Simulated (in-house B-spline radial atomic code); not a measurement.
Spin-orbit splittings of orbital energies (j = l + 1/2 less j = l - 1/2) and ratios of mean radii (lower j over upper j) along the 71-electron series, configuration [Xe] 4f14 5d3. Computed with a radial B-spline atomic code at the basis-set limit: Dirac-Hartree-Fock, average of the configuration, finite nuclei.

For ions that NIST doesn't list, the configuration is carried over from the isoelectronic series.

| ion | Z | splitting of 4p (eV) | radius ratio of 4p | splitting of 5d (eV) | radius ratio of 5d | splitting of 4f (eV) | radius ratio of 4f |
| --- | --- | --- | --- | --- | --- | --- | --- |
| Cn41+ | 112 | 774.14 | 0.84531 | 41.43 | 0.96981 | 37.578 | 0.98 |
| Fl43+ | 114 | 866.84 | 0.83774 | 46.238 | 0.96884 | 41.539 | 0.97932 |
| Mc44+ | 115 | ? | ? | ? | ? | ? | ? |
| Lv45+ | 116 | ? | ? | ? | ? | ? | ? |
| Ts46+ | 117 | 1026.64 | 0.82552 | 54.186 | 0.96733 | 48.041 | 0.97826 |
| Og47+ | 118 | 1086.18 | 0.8212 | 57.041 | 0.96682 | 50.364 | 0.9779 |

Fill in the row of Mc44+.

splitting of 4p (eV): 917.18; radius ratio of 4p: 0.83379; splitting of 5d (eV): 48.787; radius ratio of 5d: 0.96835; splitting of 4f (eV): 43.63; radius ratio of 4f: 0.97897.

Fill in the row of Lv45+.

splitting of 4p (eV): 970.37; radius ratio of 4p: 0.82972; splitting of 5d (eV): 51.435; radius ratio of 5d: 0.96784; splitting of 4f (eV): 45.797; radius ratio of 4f: 0.97862.

With what power of Z does the column «splitting of 4p (eV)» change over this range?

A fit of the logarithm of its size against log Z from Z = 112 to 118 has slope 6.49. An unscreened hydrogenic electron would give 4 at low Z; screening makes the apparent power larger near the neutral end, and relativity raises it again at high Z.

Timing: 6 timed runs behind this needed 0.81 to 1.9 s of wall time each (median 1 s), on one thread (processor not recorded).
